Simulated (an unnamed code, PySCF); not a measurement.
This PySCF input computes a r2SCAN/def2-TZVPD energy:

```python
from pyscf import gto, scf, dft

mol = gto.M(
    atom='''
    C    -2.37130481    0.24005937   -0.13574572
    C    -0.94002001    0.37207793    0.39622560
    C     0.11087895   -0.31149729   -0.48165021
    S     1.81930045   -0.15814887    0.14644682
    H    -2.66405344   -0.81183204   -0.21758690
    H    -3.10164373    0.73813505    0.51175033
    H    -2.46062372    0.67894364   -1.13488435
    H    -0.66952809    1.42803663    0.49390176
    H    -0.87125586   -0.05026678    1.40352482
    H     0.03182523    0.11439454   -1.49336930
    H    -0.17085234   -1.37086923   -0.57946342
    ''',
    basis='def2-tzvpd',
    charge=-1,
    spin=0,
    verbose=4,
)

mf = dft.RKS(mol, xc='r2scan').density_fit(auxbasis='def2-universal-jkfit')
mf.grids.level = 4
mf.conv_tol = 1e-9
mf.max_cycle = 100
mf.max_memory = 1500
mf.kernel()
if not mf.converged:
    mf = mf.newton()
    mf.kernel(mf.make_rdm1())
mf.analyze()
```

**Question.** Write an input for the same energy in the unnamed code and say what it gives.

**Answer.** 
Unnamed-code input:
```yaml
crystal:
  periodic: [false, false, false]
  atoms:
    - {symbol: C, position_ang: [-2.37130481, 0.24005937, -0.13574572]}
    - {symbol: C, position_ang: [-0.94002001, 0.37207793, 0.39622560]}
    - {symbol: C, position_ang: [0.11087895, -0.31149729, -0.48165021]}
    - {symbol: S, position_ang: [1.81930045, -0.15814887, 0.14644682]}
    - {symbol: H, position_ang: [-2.66405344, -0.81183204, -0.21758690]}
    - {symbol: H, position_ang: [-3.10164373, 0.73813505, 0.51175033]}
    - {symbol: H, position_ang: [-2.46062372, 0.67894364, -1.13488435]}
    - {symbol: H, position_ang: [-0.66952809, 1.42803663, 0.49390176]}
    - {symbol: H, position_ang: [-0.87125586, -0.05026678, 1.40352482]}
    - {symbol: H, position_ang: [0.03182523, 0.11439454, -1.49336930]}
    - {symbol: H, position_ang: [-0.17085234, -1.37086923, -0.57946342]}
basis:
  gaussian:
    orbitals: def2-TZVPD
hamiltonian:
  xc: {name: r2SCAN}
total_charge: -1
output: {forces: true}
```
It gives -516.70229 Eh, and PySCF -516.70239 Eh, a difference of 0.10 mEh, from the treatment of integrals and grids.

It need not be the lowest isomer of its formula. Whether it binds its extra electron was not tested at this geometry.
